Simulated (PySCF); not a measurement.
Compound: C2H9NSSi.
Bonds: C1–N2, N2–Si3, Si3–S4, S4–C5. Hydrogens: H6, H7, H8 on C1; H9 on N2; H10, H11 on Si3; H12, H13, H14 on C5.

Method used: PBE0-D3(BJ)/def2-SVP geometry optimisation, gas phase in PySCF 2.14.0.

Question: List the bond lengths, angles and torsions at this level.

Answer: 
```csv
bond,length (Å)
C1–N2,1.443
N2–Si3,1.727
Si3–S4,2.139
S4–C5,1.823
"C1–H6, C1–H7, C1–H8",1.104
N2–H9,1.015
"Si3–H10, Si3–H11",1.496
"C5–H12, C5–H13, C5–H14",1.099
```

Bonds in one row agree within 0.01 Å and their mean is given. A selection of angles:
```csv
angle,degrees
N2–C1–H6,113.7
N2–C1–H7,111.7
N2–C1–H8,109.7
H6–C1–H7,107.6
C1–N2–Si3,126.4
C1–N2–H9,114.4
Si3–N2–H9,117.6
N2–Si3–S4,109.9
N2–Si3–H10,104.8
N2–Si3–H11,117.1
S4–Si3–H10,113.9
S4–Si3–H11,102.3
H10–Si3–H11,109.2
Si3–S4–C5,99.9
S4–C5–H12,111.1
S4–C5–H13,110.2
S4–C5–H14,107.4
H12–C5–H13,109.8
```

Dihedral angles: C1–N2–Si3–S4 -145° (anticlinal); N2–Si3–S4–C5 54° (synclinal). The mirror-image conformer, all signs reversed, is as good.

Of the pairs four or more bonds apart, N2···H13 is among the closest relative to their van der Waals radii: 2.77 Å, 101 % of the sum of Bondi's values. Si3 (SiH2 silicon) is distorted tetrahedral (angles from 102.3° to 117.1°). N2 (silicon-bound nitrogen) is almost planar (angles 126.4°, 117.6° and 114.4°, sum 358.4°, 0.10 Å off the plane of its three neighbours).

Point group: C1 (no symmetry element, even within 0.4 Å). PBE0-D3(BJ)/def2-SVP frequencies: not computed here. The numbers are those of one conformer.

The PBE0-D3(BJ)/def2-SVP geometry optimisation behind this (14 atoms in its input) needed 2.1 min (wall time) on one thread of Arm Neoverse N1, with a peak memory of 0.52 GiB. The host was shared, so the time is rough.
